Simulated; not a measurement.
Values are calculated unless marked as measured or tabulated.
Species: Pa LXVIII. Configuration: [Ar] 3d6.

Code: a radial shooting solver on a logarithmic mesh with Libxc functionals. Model: Dirac Kohn-Sham, relativistic LDA (MacDonald-Vosko exchange, VWN5 correlation), spin-unpolarised, spherical densities, finite nucleus; open shells fill j = l - 1/2 first; Fermi nuclear charge, rms radius 5.6995 fm.

Energy parts (Ry):
part                        energy
total                  -45245.0469
kinetic                 56342.6690
electron-nucleus      -106956.9405
Hartree                  5788.4709
exchange-correlation     -419.2462

Orbitals (lengths in bohr, moments of r in powers of bohr; r(max) is where P^2 peaks):
orbital  occ.  eigenvalue (Ry)    r(max)
1s1/2       2        -8573.129  0.008340
2s1/2       2        -1879.666   0.04953
2p1/2       2        -1829.188   0.03542
2p3/2       4        -1564.460   0.04413
3s1/2       2        -704.2172    0.1369
3p1/2       2        -683.0321    0.1264
3p3/2       4        -616.4561    0.1425
3d3/2       4        -585.4127    0.1086
3d5/2       2        -571.1943    0.1129
4s1/2       0        -360.8386    0.2807
4p1/2       0        -351.5856    0.2734
4p3/2       0        -326.7141    0.2971

The highest occupied level is 3d5/2 at -7771.5 eV. The electron density at the nucleus is 5.577e+06 e/bohr^3.

Run time: the calculation behind this needed 0.06 s of wall time on one thread (processor not recorded).
